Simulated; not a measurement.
All-electron atom: the tungsten ion W+ in [Xe] 4f14 5d4 6s1.

All-electron calculation, Dirac Kohn-Sham, PBEsol, spin-unpolarised, spherical densities, finite nucleus; open shells are shared between the two j in proportion to 2j + 1; Fermi nuclear charge, rms radius 5.3658 fm. Program: a radial shooting solver on a logarithmic mesh with Libxc functionals.

Energy parts (eV):
| part | energy |
|---|---|
| total | -439687.98 |
| kinetic | 495096.01 |
| electron-nucleus | -1097662.14 |
| Hartree | 171586.86 |
| exchange-correlation | -8708.71 |

Orbitals (lengths in bohr, moments of r in powers of bohr; r(max) is where P^2 peaks; r(90%) holds 90 % of the orbital's charge):
orbital  occ.  eigenvalue (eV)      <r>  r(90%)   r(max)      <r^2>
1s1/2       2        -69353.78  0.01835  0.0334  0.01146  0.0004634
2s1/2       2        -11969.38  0.07697   0.120  0.06590   0.007067
2p1/2       2        -11450.04  0.06366   0.106  0.04897   0.005044
2p3/2       4        -10098.14  0.07162   0.116  0.05581   0.006244
3s1/2       2        -2762.002   0.2006   0.295   0.1856    0.04617
3p1/2       2        -2529.958   0.1906   0.287   0.1737    0.04235
3p3/2       4        -2237.671   0.2054   0.307   0.1878    0.04894
3d3/2       4        -1845.584   0.1797   0.280   0.1470    0.03793
3d5/2       6        -1781.994   0.1842   0.286   0.1509    0.03974
4s1/2       2        -575.3610   0.4496   0.646   0.4212     0.2285
4p1/2       2        -479.0444   0.4547   0.662   0.4208     0.2356
4p3/2       4        -411.2178   0.4880   0.710   0.4505     0.2711
4d3/2       4        -252.7195   0.5049   0.757   0.4471     0.2957
4d5/2       6        -240.2205   0.5163   0.774   0.4565     0.3091
4f5/2       6         -41.8935   0.6030   1.000   0.4259     0.4568
4f7/2       8         -39.6549   0.6127    1.02   0.4309     0.4725
5s1/2       2         -86.3881    1.068    1.54   0.9634      1.283
5p1/2       2         -57.8410    1.177    1.72    1.033      1.572
5p3/2       4         -47.9950    1.282    1.88    1.118      1.865
5d3/2     1.6         -12.2491    1.923    3.03    1.462      4.410
5d5/2     2.4         -11.4682    1.995    3.15    1.509      4.755
6s1/2       1         -12.2208    2.949    4.30    2.565      9.806
6p1/2       0          -7.3746    3.676    5.44    3.127      15.35
6p3/2       0          -6.5612    3.988    5.88    3.400      18.03

The highest occupied level is 5d5/2 at -11.468 eV. Summed over all electrons, <r^2> = 53.83 bohr^2, which gives a Langevin (diamagnetic) susceptibility term of -42.6 x 10^-6 cm^3/mol.

Time and hardware: the calculation behind this needed 0.18 s on one thread (processor not recorded).
